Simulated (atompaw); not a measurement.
## krypton (Kr): PAW (atompaw) pseudisation with PBEsol, scalar-relativistic reference atom.

* Element: krypton (Kr)
* Generator: atompaw 4.2.0.5
* Type: PAW
* Functional: PBEsol
* Relativity: scalar-relativistic
* Frozen core: [Ar]
* Valence charge: 18
* Reference configuration: 3d10 4s2 4p5 (charge +1)
* Partial waves: 4s (bound): rc 1.60 bohr; 4s channel at 2 Ry: rc 1.45 bohr; 4p (bound): rc 1.60 bohr; 4p channel at -0.9 Ry: rc 1.60 bohr; 3d (bound): rc 1.05 bohr; 3d channel at -6 Ry: rc 1.05 bohr
* Local potential: bessel scheme, radius 1.50 bohr
* Core correction: smooth core density matched at 1.30 bohr
* Augmentation charge: sinc compensation charge, radius 1.40 bohr; PAW radius 1.60 bohr; waves and projectors: custom rrkj vanderbiltortho

(1) Estimate the cutoffs (Ry, on a coarse ladder) from which the occupation-weighted sum of valence levels, in a spherical-Bessel basis at the reference potential, stays within 10 and 1 mRy of its value at 400 Ry.

(2) What does a ghost test show?

(3) Is the overlap operator S = 1 + Σ q|β⟩⟨β| positive definite (Bessel basis up to 400 Ry)?

(4) Which valence shell sets the plane-wave cutoff?

Results:

(1) 140 Ry and 230 Ry.

(2) No extra level below or beside the all-electron valence levels (s, p, d, f tested).

(3) Yes: its lowest eigenvalue is 0.61 (s channel).

(4) 3d: its level needs 140 Ry to come within 1 mRy, against 25 Ry for 4p.

Timing: the atompaw run behind this took 4 s on one thread (processor not recorded).
